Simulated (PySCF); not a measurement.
C₆H₁₃OP.
Atom-mapped SMILES: `[CH3:1][C:2]([CH3:3])=[P:4][CH2:5][CH2:6][CH2:7][OH:8]` (hydrogens: H9, H10, H11 on C1; H12, H13, H14 on C3; H15, H16 on C5; H17, H18 on C6; H19, H20 on C7; H21 on O8)

Geometry (PBE0-D3(BJ)/def2-SVP, Å), atoms numbered from 1 in this order:
```
atom  x, y, z in Å
C1    -2.8171    0.3034    1.2575
C2    -1.6522   -0.0590    0.3834
C3    -1.7278    0.4321   -1.0359
P4    -0.4290   -0.9958    1.0709
C5     0.7962   -1.1967   -0.3289
C6     1.7612   -0.0243   -0.5242
C7     2.7981    0.1086    0.5792
O8     2.2506    0.1937    1.8664
H9    -2.7233   -0.1103    2.2725
H10   -3.7619   -0.0651    0.8193
H11   -2.9184    1.4005    1.3399
H12   -0.8056    0.9369   -1.3606
H13   -2.5622    1.1360   -1.1754
H14   -1.8872   -0.4068   -1.7355
H15    1.3772   -2.1080   -0.1067
H16    0.2472   -1.3990   -1.2627
H17    1.1958    0.9225   -0.6038
H18    2.2972   -0.1335   -1.4835
H19    3.4437   -0.7855    0.5852
H20    3.4577    0.9720    0.3547
H21    1.5918    0.8976    1.8768
```

The closed-shell ground state was solved at several levels (PySCF, density fitting, gas phase, non-relativistic).

```
           level  basis functions  total energy (Eh)  HOMO (eV)  LUMO (eV)  gap (eV)  dipole (D)
   PBE0/pcSseg-1              208          -652.4552      -6.42      -1.03      5.39        3.14
wB97X-D/pcSseg-1              208          -652.8496      -8.20       0.68      8.88        3.19
```

**Question.** Estimate the row for PBE0/def2-SVPD, a basis of 271 functions; the other rows only guide the guess.

**Answer.** Total energy -652.2007 Eh, HOMO -6.43 eV, LUMO -1.05 eV, gap 5.38 eV, dipole 3.12 D.

**Question.** How far do the dipole and the HOMO energy spread over the levels?

**Answer.** The dipole runs from 3.12 to 3.19 D (mean 3.15 D) and the HOMO from -8.20 to -6.42 eV.

One conformer stands for the species.

The pairwise dispersion term of wB97X-D wasn't added to the energies; at a given geometry it leaves orbitals and properties as they are.

Wall time of the runs with 21 atoms in the input: wB97X-D/pcSseg-1 NMR shielding, 48 s; PBE0/pcSseg-1 NMR shielding, 48 s; TDDFT PBE0/def2-SVPD, 4.6 min. They ran on one thread of Intel Xeon Platinum 8375C. Each time covers all that its run computed. The hosts were shared with other jobs, which can slow a run.
